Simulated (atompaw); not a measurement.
Scattering properties, PAW (atompaw) potential for Tl (Z = 81)

- Element: Tl
- Generator: atompaw 4.2.0.5
- Type: PAW
- Functional: PBE
- Relativity: non-relativistic
- Frozen core: [Xe] 4f14
- Valence charge: 13
- Reference configuration: 5d10 6s2 6p1
- Partial waves: 6s (bound); 6s channel at 0.05 Ry; 6p (bound); 6p channel at 1.95 Ry; 5d (bound); 5d channel at 0.3 Ry
- Local potential: troulliermartins scheme with l = 3 at 0 Ry, radius 2.05 bohr
- Core correction: smooth core density matched at 1.90 bohr
- Augmentation charge: besselshape compensation charge, radius 2.70 bohr; PAW radius 3.00 bohr; waves and projectors: bloechl

The phase is arctan(r·u′/u) with u = r·R(r), unwrapped; energies in Ry, scanned from -3 to 5 Ry. A pole is an energy at which the radial function vanishes at the test radius. The pseudo phase is shifted by a multiple of π to meet the all-electron one at the reference energy, and phase errors are pseudo minus all-electron; the curves can meet again beyond the range given. Levels narrower than the energy grid can be missing from the lists of poles.

**Question.** For each channel, where are the poles, and over which energies does the pseudopotential scatter like the atom?

**Answer.**

```csv
channel,radius (bohr),reference energy (Ry),"poles, all-electron","poles, pseudo",unbroken range about the reference energy with phases within 0.05 rad,phase error 1 Ry above the reference energy (rad)
s,3.01,-0.55,0.54,"-1.22, 0.54",-1.2 to 2.4,+0.000
p,3.01,-0.19,1.48,1.44,below 1.4,-0.001
d,3.01,-1.34,"-1.27, 3.43","-1.27, 3.45",the whole range,+0.000
```

Note: ghost state, extra bound levels that the all-electron valence spectrum of the same l lacks: s at -16.9 eV. A true bound ghost makes a file unfit for plane-wave use.

Phases in the d channel:

```csv
E (Ry),all-electron,pseudo
-3.00,1.373,1.373
-2.76,1.364,1.364
-2.52,1.351,1.351
-2.28,1.336,1.336
-2.04,1.314,1.314
-1.80,1.275,1.275
-1.56,1.156,1.156
-1.32,-1.419,-1.419
-1.08,-1.738,-1.738
-0.84,-1.802,-1.802
-0.60,-1.845,-1.845
-0.36,-1.889,-1.889
-0.12,-1.941,-1.941
0.12,-2.010,-2.010
0.36,-2.113,-2.113
0.60,-2.282,-2.281
0.84,-2.589,-2.589
1.08,-3.137,-3.136
1.32,-3.750,-3.749
1.56,-4.132,-4.131
1.80,-4.337,-4.336
2.04,-4.457,-4.456
2.28,-4.535,-4.534
2.52,-4.590,-4.588
2.76,-4.631,-4.630
3.00,-4.665,-4.663
3.24,-4.692,-4.691
3.48,-4.717,-4.716
3.72,-4.740,-4.738
3.96,-4.761,-4.759
4.20,-4.783,-4.780
4.44,-4.805,-4.802
4.68,-4.830,-4.826
4.92,-4.858,-4.853
```

Timing: the atompaw run behind this took 1 s on one thread (processor not recorded).
